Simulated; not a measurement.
Ideal-gas functions of C$_{2}$H$_{3}$F$_{2}$Ga (`C=[CH][Ga]([F])[F]`) at 400 K and 1 bar, from a frequency run at PBE0-D4/def2-TZVP.

Molar mass 134.76 g/mol, point group Cs (symmetry number 1), electronic degeneracy 1, moments of inertia 82.945, 197.481, 280.426 u Å². Harmonic wavenumbers (cm⁻¹, unscaled): 80, 91, 189, 199, 302, 488, 587, 693, 703, 1014, 1026, 1047, 1278, 1439, 1658, 3133, 3177, 3220.

Use S(trans) = R[1.5 ln M + 2.5 ln T − 1.1517]; rotational temperatures θ = 24.2544 K / I; S(rot) = R[ln(√π/σ · √(T³/θAθBθC)) + 1.5]; for each mode x = 1.438777 ν̃/T, S = R[x/(eˣ − 1) − ln(1 − e⁻ˣ)] and H = RT x/(eˣ − 1); 1 cm⁻¹ = 0.0119627 kJ/mol; R = 8.31446 J/(mol·K).

Question: By hand: the entropy, in J/(mol·K).

Answer: Translation 176.1. Rotation: θ = 0.2924, 0.1228, 0.0865 K, giving 116.0. Vibration, mode by mode: 18.70, 17.64, 11.68, 11.27, 8.02, 4.63, 3.49, 2.59, 2.51, 1.03, 1.00, 0.94, 0.47, 0.29, 0.15, 0.00, 0.00, 0.00, in all 84.4. Electronic 0.0. Sum 376.5 J/(mol·K).

Question: By hand: H − E and G − E in kJ/mol, counted from the electronic energy.

Answer: Zero-point energy ½ × 20324 × 0.0119627 = 121.6; thermal vibration 17.0; translation, rotation and pV give 4 RT = 13.3. H − E = 151.9 kJ/mol, and G − E = 151.9 − 400 × 376.5/1000 = 1.3 kJ/mol.

Vibration gives 22 % of the entropy, 36.3 J/(mol·K) of it from the modes under 150 cm⁻¹: soft modes count most, and the harmonic formula is weakest for them. The sum counts one conformer and one mirror image; others add a mixing term.

Wall times of runs on this molecule (8 atoms): PBE0-D4/def2-TZVP relaxation, 14 s; PBE0-D4/def2-TZVP vibrational analysis, 58 s. They ran on 4 threads of Intel Xeon 6975P-C. The hosts were shared, and the program was a development build.
